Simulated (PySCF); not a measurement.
Work out the structure from these simulated measurements.

Elements present: Al, C, F, H and O. Monoisotopic mass: 210.0448 u.

| Quantity | Value |
| --- | --- |
| 1H NMR | chemical shifts (computed TMS as zero) by class: 5.66 (1 H), 2.18 (3 H), -0.67 (6 H) ppm [GIAO B3LYP/pcSseg-1 (pcSseg-2 on Al)] |
| Triplet | lowest triplet excitation (Tamm–Dancoff): 2.87 eV [TDA CAM-B3LYP/def2-SVPD] |
| UV, strongest line | among the 15 lowest singlet transitions: S8/S9 at 7.50 eV (165 nm, f = 0.206 summed over these states) [TDDFT CAM-B3LYP/def2-SVPD] |
| Polarisability | 117.6 au [CAM-B3LYP/def2-SVPD] |
| NMR, other nuclei | isotropic shieldings of nuclei other than C and H, by class: -7 (1 O), 30 (1 O), 261 (3 F), 400 (1 Al) ppm [GIAO B3LYP/pcSseg-1 (pcSseg-2 on Al)] |
| Dipole | 3.98 D [CAM-B3LYP/def2-SVPD] |
| UV, first state | lowest singlet excitation: 4.17 eV (297 nm, f = 0.067) [TDDFT CAM-B3LYP/def2-SVPD] |
| Rotational structure | rotational constants A, B, C: 0.907, 0.488, 0.388 GHz [PBE0-D3(BJ)/def2-SVP] |
| 13C NMR | chemical shifts (computed TMS as zero) by class: 205.3 (1 C), 183.7 (1 C), 125.6 (1 C), 102.6 (1 C), 29.1 (1 C), -12.7 (2 C) ppm [GIAO B3LYP/pcSseg-1 (pcSseg-2 on Al)] |

Electronic properties: PySCF, gas phase, density fitting. Levels stand in brackets. NMR shifts are as computed; neighbouring signals can stand in another order in a measured spectrum. One conformer (not necessarily the lowest) at the PBE0-D3(BJ)/def2-SVP geometry, without solvent, vibrations or thermal averaging. NMR classes are plain means over equivalent atoms (diastereotopic ones count apart unless rotation or inversion swaps them), as if these changed places fast.

Problem. Which formula fits the mass and the elements?

Solution. C7H10AlF3O2 (calculated 210.0448). No other formula that holds each of these elements comes within 0.0003 u with a fitting electron parity and a possible valence count.

Problem. What is the compound? Reason from the data.

Solution. 7 carbons fall into 6 classes; from least to most shielded: carbon bonded to 2 C and O (205.3 ppm), carbon bonded to 2 C and O (183.7 ppm), carbon bonded to C and 3 F (125.6 ppm), carbon bonded to 2 C and H (102.6 ppm), carbon bonded to C and 3 H (29.1 ppm), carbon bonded to Al and 3 H (-12.7 ppm, 2 C). Hydrogen classes from least to most shielded: 1 H on a carbon bonded to 2 C and H (5.66 ppm), 3 H on a carbon bonded to C and 3 H (2.18 ppm), 6 H on 2 like atoms (carbon bonded to Al and 3 H) (-0.67 ppm). The other shieldings belong to: -7 ppm, oxygen bonded to Al and C; 30 ppm, oxygen bonded to Al and C; 261 ppm, fluorine bonded to C; 400 ppm, aluminium bonded to 2 C and 2 O. By its constants the optimised geometry is an asymmetric top. Structure: AlMe2(tfac), `CC1=CC(=[O]->[Al]([CH3])([CH3])[O]1)C(F)(F)F`. The assignments are read from this structure; whether some other isomer fits the data as well wasn't checked.

Wall times with 23 atoms in the input: B3LYP/pcSseg-1 Al:pcSseg-2 NMR shielding, 48 s; TDDFT CAM-B3LYP/def2-SVPD, 2.5 min; PBE0-D3(BJ)/def2-SVP geometry optimisation, 3.2 min. They ran on 2 threads of Intel Xeon Platinum 8488C. The times give a sense of scale, and aren't a controlled comparison. The hosts were shared with other jobs, which can slow a run.
